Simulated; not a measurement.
Reactions of C$_{2}$H$_{6}$BFO, SMILES `COB(C)F`.

Isolated molecules relaxed with PBE0-D4/def2-TZVP; ΔE leaves out vibrations. CCSD(T)/CBS adds triple-zeta CCSD(T) − MP2 to the extrapolated MP2 energy (def2 sets, frozen cores). This one scheme is used for every species. Double bonds are as drawn, so ΔE can hold a change between cis and trans. Functionals use def2-TZVPP. def2 core potentials past Kr. For In, Na, Se outer-core shells are correlated without core-valence functions, which leaves a few kJ/mol of doubt a bond. Scalar relativity is left out up to krypton. Each species was taken in one conformer, which may not be the lowest.

| reaction | MP2/CBS(def2) (eV) | PBE-D4 (eV) | r2SCAN-D4 (eV) | B2PLYP (eV) | CCSD(T)/CBS(def2) (eV) |
| --- | --- | --- | --- | --- | --- |
| `COB(C)F` + `[AlH2][B]1[SiH2][Se]1` → `CO[B](C)[AlH2]` + `FB1[SiH2][Se]1` | 0.94 | 0.74 | 0.86 | 0.86 | 0.92 |
| `COB(C)F` + `BCBN` → `BB(C)OC` + `NBCF` | 3.07 | 2.79 | 2.93 | 2.91 | 2.93 |
| `COB(C)F` + `F[SiH3]` → `COB(F)[SiH2]F` + CH₄ | 0.33 | 0.14 | 0.24 | 0.28 | 0.29 |
| `COB(C)F` + `CO[SiH](O)[SiH2]O` → `COB(F)OC` + `C[SiH](O)[SiH2]O` | -0.19 | -0.25 | -0.25 | -0.21 | -0.20 |
| `COB(C)F` + `[Cl][InH][SeH]` → `C[Se][InH][Cl]` + `CB(O)F` | -0.67 | -0.56 | -0.54 | -0.54 | -0.58 |
| `COB(C)F` + `BC/C(C)=C\F` → `BCB(C)F` + `CO/C(C)=C\F` | 1.69 | 1.52 | 1.55 | 1.52 | 1.58 |
| `COB(C)F` + `[OH][Al]([OH])[SiH3]` → `CB(F)[SiH3]` + `C[O][Al]([OH])[OH]` | 0.48 | 0.60 | 0.53 | 0.50 | 0.52 |
| `COB(C)F` + H–F → `COB(F)F` + CH₄ | -1.38 | -1.38 | -1.51 | -1.53 | -1.40 |
| `COB(C)F` + `CB[SiH2]O` → `CBOC` + `CB(F)[SiH2]O` | -0.01 | -0.05 | 0.01 | -0.03 | 0.00 |
| `COB(C)F` + `[F][Na]` → `COB(F)F` + `[CH3][Na]` | 0.82 | 0.65 | 0.73 | 0.64 | 0.75 |

Largest T1 diagnostic: 0.016, for `[AlH2][B]1[SiH2][Se]1`.

Wall times of runs on species here (2 to 14 atoms): PBE-D4/def2-TZVPP single point (29 runs), 0.2 to 4.2 s each on 2 to 4 threads, plus one NVIDIA H100 GPU for one of the runs; CCSD(T)/def2-TZVPP single point (29 runs), 0.25 s to 17 min each on 2 to 4 threads, plus one NVIDIA H100 GPU for one of the runs. They ran on various AMD EPYC, Arm Neoverse and Intel Xeon processors (where recorded). Some hosts and some GPUs were shared, so the times are rough. The program was a development build.
